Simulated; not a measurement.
CH5FOSi2 can be A, `O=C[SiH2][SiH2]F`, or B, `FC1([SiH3])O[SiH2]1`.

Computed with an electronic-structure code on PBE0-D4/def2-TZVP structures; ΔE is electronic, products minus reactants. CCSD(T)/CBS adds triple-zeta CCSD(T) − MP2 to the extrapolated MP2 energy (def2 sets, frozen cores). DFT in def2-TZVPP. B3LYP here is the variant with VWN-RPA as its local correlation; programs differ in this. One conformer a species, not always the lowest.

**Question.** Which isomer does CCSD(T)/CBS put lower? Give the gap. (An estimate is asked.)

**Answer.** Computed: A, by 170.4 kJ/mol.

**Question.** Give E(B) − E(A) in kJ/mol with B3LYP, B3LYP-D4, r2SCAN-D4, HF/def2-TZVPP, CCSD(T)/def2-TZVPP, B2PLYP, PBE-D4. (Estimate.)

**Answer.** The program gave: B3LYP 173.5, B3LYP-D4 171.5, r2SCAN-D4 155.3, HF/def2-TZVPP 204.6, CCSD(T)/def2-TZVPP 171.8, B2PLYP 172.3, PBE-D4 155.2. None reverses the order clearly.

Largest T1 diagnostic: 0.015.

In def2-TZVPP, CCSD(T) changes the Hartree–Fock value by −32.9 kJ/mol (the triples alone add −4.9 kJ/mol) and MP2 changes it by −38.9 kJ/mol. From PBE to PBE0 (25 % exact exchange), in def2-TZVPP and without D4, E(B) − E(A) moves by +4.9 kJ/mol.

Wall-clock times of runs on species here (10 atoms): PBE0-D4/def2-TZVPP single point (2 runs), 2.8 to 4 s each; CCSD(T)/def2-TZVPP single point (2 runs), 2.3 to 2.9 min each. They ran on 4 threads of Arm Neoverse V1. The hosts were shared, and the program was a development build.
